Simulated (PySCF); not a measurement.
C₃H₆BNO₂, SMILES O1CB(CN=C1)O.

Geometry optimised at ωB97X-D3(BJ)/def2-SVP. The structure was generated by enumeration, and PubChem lists no compound with its InChIKey, so it may never have been made. The values are those of a single conformer.

Two levels are set side by side: TDA-PBE/def2-SVPD (PySCF) and TDA-CAM-B3LYP/def2-SVPD (PySCF). Vertical, same geometry. The lowest singlet is HOMO→LUMO 99 % with PBE and HOMO→LUMO+1 75 %, HOMO→LUMO+3 19 % with the other functional; states are paired by order. Differences are taken from unrounded values.

| quantity | TDA-PBE |
|---|---|
| lowest singlet excitation (eV) | 4.33 |
| lowest triplet excitation (TDA) (eV) | 4.06 |

Q: These are the TDA-PBE values. What does TDA-CAM-B3LYP give? (The exact figures need the calculation; the answer reports its results.)

A: 
```
quantity                              TDA-CAM-B3LYP  TDA-PBE minus TDA-CAM-B3LYP
------------------------------------  -------------  ---------------------------
lowest singlet excitation (eV)                 5.61                        -1.27
lowest triplet excitation (TDA) (eV)           4.95                        -0.89
```

A lower first singlet is the usual sign of a functional without exact exchange. Differences between two approximate levels are no errors against the true value.

Rough cost on one machine, each run with all the roots and properties that it gave: TDA-CAM-B3LYP against TDA-PBE about 3 times.
